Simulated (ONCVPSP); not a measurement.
## Plane-wave convergence, ONCV potential for hydrogen (H)

ONCVPSP 4.0.1 input, shortened (lines: element, Z, core and valence counts, functional; n l f; lmax; l rc ep ncon nbas qcut; lloc lpopt rc5 dvloc0; l nproj debl; icmod fcfact rcfact), PBEsol, scalar-relativistic:

```
  H 1.00    0    1  -116133      upf
    1    0    1.00
    0
    0    0.85    0.00    3    7    9.70
    4    5    0.75    3.00
    0    1    3.80
    0    0.00    0.00
```

Task: For each optimised wave give the share of its norm inside rc, the residual kinetic energy above qcut (Ha) and the cutoffs (Ha) for errors of 10, 1, 0.1 and 0.01 mHa per electron.

Result:

```csv
wave,norm inside rc,residual KE,10 mHa,1 mHa,0.1 mHa,0.01 mHa
1s,0.216,4.5e-06,9.8,22.2,33.5,43.5
```

The occupied waves need 22 Ha and 34 Ha for 1 and 0.1 mHa.

The ONCVPSP run behind this needed 0.7 s of wall time on one thread (processor not recorded).
